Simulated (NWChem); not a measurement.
```tsv
	SMILES	formula	geometry optimised at
A	[Cl][W]([Cl])([Cl])([Cl])=[O]	WOCl4	PBE0/def2-SVP
B	[Sb]#[Sb]	Sb2	PBE0/def2-SVP
C	[OH][HfH3]	HfH4O	PBE0/def2-SVP
D	[Br][Al]([Cl])[Br]	AlBr2Cl	B3LYP/6-31G* (spherical d)
```

Rank by lowest singlet excitation energy, lowest first, as NWChem gives it at B3LYP/def2-SVP, full TDDFT; def2 core potentials past Kr.

B (2.17 eV), A (2.86 eV), C (4.52 eV), D (5.66 eV)
